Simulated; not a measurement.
The multiplicity was assumed; other spin states weren't computed. The geometry has D3d symmetry (within 0.05 Å) and had no frequency check at the DFT level, so a distortion to lower symmetry isn't ruled out.

Species: B6N6 cluster started as a hexagonal prism (charge 0, multiplicity 1).

These are PBE0-D3(BJ)/def2-SVP run with values and carry that method's errors. No frequencies were computed at this level.

Input:
```yaml
crystal:
  periodic: [false, false, false]
  atoms:
    - { symbol: B, position_ang: [1.357866, -0.002244, 0.66343] }
    - { symbol: N, position_ang: [0.770237, 1.328456, 0.834269] }
    - { symbol: B, position_ang: [-0.676835, 1.175146, 0.666943] }
    - { symbol: N, position_ang: [-1.535258, 0.00042, 0.835048] }
    - { symbol: B, position_ang: [-0.679204, -1.175546, 0.664034] }
    - { symbol: N, position_ang: [0.767447, -1.332129, 0.830944] }
    - { symbol: N, position_ang: [1.535649, -0.000517, -0.8351] }
    - { symbol: B, position_ang: [0.679076, 1.17524, -0.66369] }
    - { symbol: N, position_ang: [-0.767651, 1.332286, -0.831026] }
    - { symbol: B, position_ang: [-1.357631, 0.002214, -0.663499] }
    - { symbol: N, position_ang: [-0.770264, -1.328513, -0.834612] }
    - { symbol: B, position_ang: [0.676666, -1.174913, -0.666841] }
basis:
  gaussian: { orbitals: def2-svp }
hamiltonian:
  xc: pbe0
  dispersion: d3bj
relax:
  max_steps: 150
```

Output:

```
Functional definition: PBE0
1962 factors; integrals over basis functions are off by at most 4.1e-4 eV
mean field evaluation 1: about -12958.7542 eV, gradient 9.2e1 eV
mean field evaluation 2: about -12943.1770 eV, gradient 1.2e2 eV
mean field evaluation 4: about -12976.7370 eV, gradient 1.9e0 eV
mean field evaluation 8: about -12977.0765 eV, gradient 2.0e-1 eV
mean field evaluation 16: about -12977.0766 eV, gradient 1.3e-5 eV
mean field -12977.07662278 eV, -476.8987697086 hartree, gradient 1.4e-5 eV, S^2 0.000000; 0 other end points of the search recorded, 0 dependent functions left out
reference -12977.07665168 eV, -476.8987707706 hartree; 36, 36 occupied and 132, 132 virtual orbitals, 1962 factors
relax step   1: F+E_penalty+E_count = -12977.52523977 eV  Δ(F+E_penalty+E_count) = +0.000e0 eV  max|allowed force component| = 1.093e0 eV/Å  Δτ_max = 0.0000 Å  (29 SCF iters, accepted)
these checks for a lower state are left out or cut short: starts, cluster_reference, orbital_swaps, neighbouring_geometries, increment
1962 factors; integrals over basis functions are off by at most 4.0e-4 eV
mean field -12977.27628367 eV, -476.9061071112 hartree, gradient 2.6e-5 eV, S^2 0.000000; 0 other end points of the search recorded, 0 dependent functions left out
reference -12977.27631186 eV, -476.9061081470 hartree; 36, 36 occupied and 132, 132 virtual orbitals, 1962 factors
relax step   2: F+E_penalty+E_count = -12977.72470168 eV  Δ(F+E_penalty+E_count) = -1.995e-1 eV  max|allowed force component| = 6.069e-1 eV/Å  Δτ_max = 0.0199 Å  (31 SCF iters, accepted)
these checks for a lower state are left out or cut short: starts, cluster_reference, orbital_swaps, neighbouring_geometries, increment
1962 factors; integrals over basis functions are off by at most 3.9e-4 eV
mean field evaluation 32: about -12977.3234 eV, gradient 1.4e-5 eV
mean field -12977.32344333 eV, -476.9078401965 hartree, gradient 1.4e-5 eV, S^2 0.000000; 0 other end points of the search recorded, 0 dependent functions left out
reference -12977.32347123 eV, -476.9078412219 hartree; 36, 36 occupied and 132, 132 virtual orbitals, 1962 factors
relax step   3: F+E_penalty+E_count = -12977.77172548 eV  Δ(F+E_penalty+E_count) = -4.702e-2 eV  max|allowed force component| = 6.650e-2 eV/Å  Δτ_max = 0.0185 Å  (32 SCF iters, accepted)
these checks for a lower state are left out or cut short: starts, cluster_reference, orbital_swaps, neighbouring_geometries, increment
1962 factors; integrals over basis functions are off by at most 3.9e-4 eV
mean field -12977.32349385 eV, -476.9078420532 hartree, gradient 2.1e-5 eV, S^2 0.000000; 0 other end points of the search recorded, 0 dependent functions left out
reference -12977.32352172 eV, -476.9078430772 hartree; 36, 36 occupied and 132, 132 virtual orbitals, 1962 factors
relax step   4: F+E_penalty+E_count = -12977.77200412 eV  Δ(F+E_penalty+E_count) = -2.786e-4 eV  max|allowed force component| = 2.916e-2 eV/Å  Δτ_max = 0.0030 Å  (33 SCF iters, accepted)
these checks for a lower state are left out or cut short: starts, cluster_reference, orbital_swaps, neighbouring_geometries, increment
1962 factors; integrals over basis functions are off by at most 3.9e-4 eV
mean field -12977.32377291 eV, -476.9078523084 hartree, gradient 2.1e-5 eV, S^2 0.000000; 0 other end points of the search recorded, 0 dependent functions left out
reference -12977.32380078 eV, -476.9078533327 hartree; 36, 36 occupied and 132, 132 virtual orbitals, 1962 factors
relax step   5: F+E_penalty+E_count = -12977.77217167 eV  Δ(F+E_penalty+E_count) = -1.675e-4 eV  max|allowed force component| = 2.336e-3 eV/Å  Δτ_max = 0.0009 Å  (33 SCF iters, accepted)
1962 factors; integrals over basis functions are off by at most 3.9e-4 eV
mean field evaluation 64: about -12977.3238 eV, gradient 2.3e-3 eV
mean field -12977.32377291 eV, -476.9078523084 hartree, gradient 2.1e-5 eV, S^2 0.000000; 1 other end points of the search recorded, 0 dependent functions left out
reference -12977.32380078 eV, -476.9078533327 hartree; 36, 36 occupied and 132, 132 virtual orbitals, 1962 factors
Total energy: -12977.77219954 eV, -476.9243316831 hartree
Atom 0 at     1.339569    -0.002182     0.630186 Å, force    -0.000436    -0.000014     0.002104 eV/Å
Atom 1 at     0.778890     1.343425     0.854457 Å, force     0.000133     0.000359     0.000967 eV/Å
Atom 2 at    -0.667660     1.159477     0.633627 Å, force     0.000240    -0.000395     0.002336 eV/Å
Atom 3 at    -1.552507     0.000456     0.854943 Å, force    -0.000416     0.000007     0.000805 eV/Å
Atom 4 at    -0.670010    -1.159778     0.630621 Å, force     0.000242     0.000394     0.002305 eV/Å
Atom 5 at     0.776164    -1.347228     0.850968 Å, force     0.000139    -0.000360     0.000968 eV/Å
Atom 6 at     1.552521    -0.000473    -0.854959 Å, force     0.000487     0.000008    -0.000851 eV/Å
Atom 7 at     0.670028     1.159763    -0.630637 Å, force    -0.000283    -0.000414    -0.002322 eV/Å
Atom 8 at    -0.776146     1.347210    -0.850984 Å, force    -0.000162     0.000380    -0.000983 eV/Å
Atom 9 at    -1.339555     0.002166    -0.630204 Å, force     0.000500    -0.000008    -0.002051 eV/Å
Atom 10 at    -0.778872    -1.343441    -0.854473 Å, force    -0.000163    -0.000371    -0.000964 eV/Å
Atom 11 at     0.667678    -1.159495    -0.633644 Å, force    -0.000280     0.000416    -0.002314 eV/Å
Dipole moment:     0.000000     0.000000    -0.000005 e Å
```

Cost: about 2.2 core-minutes (a rough figure).
